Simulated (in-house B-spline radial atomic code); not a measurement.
Hs VII (Hs6+): [Rn] 5f14 6d2

Computed with an all-electron radial atomic-structure program (B-spline basis): Dirac-Kohn-Sham PBE0, spherical fractional occupations, Fermi nucleus of rms radius 5.96664 fm.

Effective charges: Z_r = [3n² - l(l+1)]/(2<r>) from the radius, Z_e = n√(-2ε) from the energy, and Slater's rules. Values are occupation-weighted means over j. An effective charge above Z reflects the relativistic contraction of the inner shells.

| shell | electrons | ε (eV) | <r> (bohr) | Z_r | Z_e | Slater |
| --- | --- | --- | --- | --- | --- | --- |
| 1s | 2 | -173800 | 0.01052 | 142.58 | 113.02 | 107.70 |
| 2s | 2 | -34803 | 0.04319 | 138.93 | 101.15 | 103.85 |
| 2p | 6 | -27942 | 0.04233 | 118.13 | 90.64 | 103.85 |
| 3s | 2 | -9301.4 | 0.1139 | 118.56 | 78.44 | 96.75 |
| 3p | 6 | -7420.9 | 0.1207 | 103.57 | 70.06 | 96.75 |
| 3d | 10 | -5760 | 0.1133 | 92.69 | 61.73 | 86.85 |
| 4s | 2 | -2661.2 | 0.2446 | 98.10 | 55.94 | 80.25 |
| 4p | 6 | -2038.7 | 0.2681 | 85.77 | 48.96 | 80.25 |
| 4d | 10 | -1429.3 | 0.2808 | 74.80 | 41.00 | 68.85 |
| 4f | 14 | -911.96 | 0.2683 | 67.08 | 32.75 | 57.45 |
| 5s | 2 | -719.18 | 0.4891 | 76.68 | 36.35 | 50.35 |
| 5p | 6 | -510.88 | 0.5547 | 65.80 | 30.64 | 50.35 |
| 5d | 10 | -297.61 | 0.6387 | 54.02 | 23.38 | 36.85 |
| 6s | 2 | -180.37 | 1.022 | 52.82 | 21.85 | 18.35 |
| 6p | 6 | -124.17 | 1.237 | 42.86 | 18.13 | 18.35 |
| 5f | 14 | -118.41 | 0.7956 | 39.59 | 14.75 | 25.45 |
| 6d | 2 | -68.529 | 1.658 | 30.76 | 13.47 | 7.65 |

The least bound orbital is 6d5/2 at -67.33 eV, and it is also the most diffuse (<r> = 1.686 bohr).

Spin-orbit splittings of the orbital energies (j = l + 1/2 above j = l - 1/2 when positive): 2p 8834 eV, 3p 2122 eV, 3d 378.5 eV, 4p 596.9 eV, 4d 100.2 eV, 4f 28.92 eV, 5p 164.9 eV, 5d 23.97 eV, 6p 32.94 eV, 5f 4.585 eV, 6d 2.996 eV.

For the 1s electron the small component carries 18.8 % of the norm, the zero-frequency Breit interaction raises the level by 915.4 eV, self-energy by 703.2 eV, and vacuum polarisation lowers it by 229.9 eV.

Caution: exact exchange at fractional occupations of open shells leaves self-interaction of up to several eV.

The run behind this took 3.2 s of wall time on one thread (processor not recorded).
